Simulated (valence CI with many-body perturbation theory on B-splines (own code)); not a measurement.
# Mc83+: calculated level list

Method: configuration interaction combined with many-body perturbation theory (CI+MBPT): four valence electrons over a frozen Dirac-Fock core [Ar] 3d10, radial functions for each j: 11 s, 11 p, 10 d, 8 f, 5 g, 2 h, with the one-electron correlation potential Σ1 (screened to all orders), the two-electron term Σ2, the three-electron term Σ3, Breit, model QED; selected single and double excitations, second order for the rest, scaled by the run's own slope (own B-spline code, finite nucleus).

No measured spectrum was set against this ion. As an estimate, large intervals hold to a few tenths of a per cent, small ones and those within an open d or f shell to about a per cent. Among the levels kept, up to 480 cm⁻¹ of a level comes from second order outside the variational space, and about a tenth of that is noise between levels of different J, which matters for small intervals. The list stops below the first excitations out of the core. The start configuration was taken from a lighter ion of the sequence.

Levels 1 to 45 of 145, with energies above the lowest level, (4s^2 4p1/2^2) J=0. "Leading %" is the weight of the configuration and term that name the level; weights of strongly mixed levels are sums over their largest components and can fall short. In the jj column 3d3/2^4 stands for four electrons in 3d with j = 3/2.

```csv
No.,Configuration,Term,J,E (eV),Leading %,g,Second component,Leading jj
1,4s²4p²,³P,0,0.0,67,,33 % 4s²4p² ¹S,4s^2 4p1/2^2 (100 %)
2,4s²4p²,³P,1,1114.5,100,1.487,,4s^2 4p1/2 4p3/2 (100 %)
3,4s²4p²,¹D,2,1121.4,66,1.151,34 % 4s²4p² ³P,4s^2 4p1/2 4p3/2 (100 %)
4,4s4p³,³P°,2,1332.1,49,1.492,24 % 4s4p³ ⁵S°,4s 4p1/2^2 4p3/2 (99 %)
5,4s4p³,¹P°,1,1357.0,31,1.123,28 % 4s4p³ ³D°,4s 4p1/2^2 4p3/2 (95 %)
6,4s²4p4d,³F°,2,1421.2,75,0.748,20 % 4s²4p4d ¹D°,4s^2 4p1/2 4d3/2 (100 %)
7,4s²4p4d,³D°,1,1457.6,48,0.837,31 % 4s²4p4d ¹P°,4s^2 4p1/2 4d3/2 (95 %)
8,4s²4p4d,³P°,2,1634.4,48,1.277,35 % 4s²4p4d ³D°,4s^2 4p1/2 4d5/2 (99 %)
9,4s²4p4d,³F°,3,1637.1,47,1.096,31 % 4s²4p4d ¹F°,4s^2 4p1/2 4d5/2 (100 %)
10,4s4p²4d,³D,1,1641.2,48,0.473,33 % 4s4p²4d ⁵F,4s 4p1/2^2 4d3/2 (100 %)
11,4s4p²4d,³D,2,1649.2,30,1.096,15 % 4s4p²4d ³F,4s 4p1/2^2 4d3/2 (100 %)
12,4s4p²4d,³D,3,1849.7,39,1.323,16 % 4s4p²4d ⁵D,4s 4p1/2^2 4d5/2 (99 %)
13,4s4p²4d,³D,2,1864.6,26,1.040,23 % 4s4p²4d ³F,4s 4p1/2^2 4d5/2 (99 %)
14,4s²4p4f,³G,3,1953.7,73,0.809,19 % 4s²4p4f ¹F,4s^2 4p1/2 4f5/2 (100 %)
15,4s²4p4f,³F,2,1967.0,45,0.876,32 % 4s²4p4f ¹D,4s^2 4p1/2 4f5/2 (99 %)
16,4s²4p4f,³D,3,2024.8,53,1.191,30 % 4s²4p4f ³F,4s^2 4p1/2 4f7/2 (99 %)
17,4s²4p4f,³G,4,2025.8,42,1.070,32 % 4s²4p4f ¹G,4s^2 4p1/2 4f7/2 (100 %)
18,4s4p²4f,³F°,2,2174.5,47,0.647,30 % 4s4p²4f ⁵G°,4s 4p1/2^2 4f5/2 (100 %)
19,4s4p²4f,³F°,3,2178.1,30,1.043,15 % 4s4p²4f ³G°,4s 4p1/2^2 4f5/2 (99 %)
20,4s4p²4f,³F°,4,2241.8,40,1.240,17 % 4s4p²4f ⁵D°,4s 4p1/2^2 4f7/2 (100 %)
21,4s²4p²,³P,2,2242.9,66,1.316,34 % 4s²4p² ¹D,4s^2 4p3/2^2 (99 %)
22,4s4p²4f,³F°,3,2249.6,26,1.013,22 % 4s4p²4f ³G°,4s 4p1/2^2 4f7/2 (99 %)
23,4s²4p²,¹S,0,2259.4,67,,33 % 4s²4p² ³P,4s^2 4p3/2^2 (99 %)
24,4s4p³,³D°,2,2435.6,50,1.546,48 % 4s4p³ ⁵S°,4s 4p1/2 4p3/2^2 (99 %)
25,4s4p³,³D°,3,2453.6,98,1.314,,4s 4p1/2 4p3/2^2 (98 %)
26,4s4p³,³P°,0,2462.3,95,,4 % 4s²4p4d ³P°,4s 4p1/2 4p3/2^2 (95 %)
27,4s4p³,³P°,1,2478.6,34,1.302,26 % 4s4p³ ³S°,4s 4p1/2 4p3/2^2 (96 %)
28,4s4p³,¹D°,2,2479.2,72,1.084,14 % 4s4p³ ³D°,4s 4p1/2 4p3/2^2 (93 %)
29,4s4p³,³P°,1,2482.3,33,1.322,28 % 4s4p³ ³S°,4s 4p1/2 4p3/2^2 (99 %)
30,4s²4p4d,³D°,2,2566.3,49,1.048,20 % 4s²4p4d ¹D°,4s^2 4p3/2 4d3/2 (92 %)
31,4s²4p4d,³F°,3,2568.8,51,1.061,38 % 4s²4p4d ¹F°,4s^2 4p3/2 4d3/2 (98 %)
32,4s²4p4d,³P°,0,2570.2,95,,4 % 4s4p³ ³P°,4s^2 4p3/2 4d3/2 (95 %)
33,4s²4p4d,³P°,1,2570.4,53,1.075,37 % 4s²4p4d ³D°,4s^2 4p3/2 4d3/2 (96 %)
34,4p⁴,³P,2,2695.7,58,1.302,29 % 4p⁴ ¹D,4p1/2^2 4p3/2^2 (87 %)
35,4p⁴,¹S,0,2711.4,56,,29 % 4p⁴ ³P,4p1/2^2 4p3/2^2 (84 %)
36,4s4p²4d,⁵D,1,2737.9,48,1.089,24 % 4s4p²4d ⁵F,4s 4p1/2 4p3/2 4d3/2 (100 %)
37,4s4p²4d,⁵D,0,2738.5,76,,13 % 4s4p²4d ³P,4s 4p1/2 4p3/2 4d3/2 (92 %)
38,4s4p²4d,⁵F,2,2739.0,42,1.055,16 % 4s4p²4d ³F,4s 4p1/2 4p3/2 4d3/2 (94 %)
39,4s²4p4d,³F°,4,2741.7,100,1.235,,4s^2 4p3/2 4d5/2 (100 %)
40,4s4p²4d,⁵F,3,2744.4,39,1.103,35 % 4s4p²4d ³F,4s 4p1/2 4p3/2 4d3/2 (99 %)
41,4s²4p4d,¹D°,2,2752.8,44,1.207,43 % 4s²4p4d ³P°,4s^2 4p3/2 4d5/2 (99 %)
42,4s4p²4d,³G,4,2760.7,34,1.129,22 % 4s4p²4d ¹G,4s 4p1/2 4p3/2 4d3/2 (99 %)
43,4s²4p4d,³D°,3,2772.2,67,1.214,30 % 4s²4p4d ¹F°,4s^2 4p3/2 4d5/2 (98 %)
44,4s4p²4d,³F,2,2773.4,61,0.927,12 % 4s4p²4d ³P,4s 4p1/2 4p3/2 4d3/2 (96 %)
45,4s4p²4d,¹F,3,2778.1,28,1.050,25 % 4s4p²4d ³G,4s 4p1/2 4p3/2 4d3/2 (99 %)
```

The ionisation energy to 4s²4p ²P°1/2 of the next ion comes out as 8305.2 eV. All 145 levels together are meant to be complete up to 3366.9 eV.

Timing: the run behind this needed 2.2 min of wall time on one thread of Arm Neoverse V2. The host was shared with other jobs.
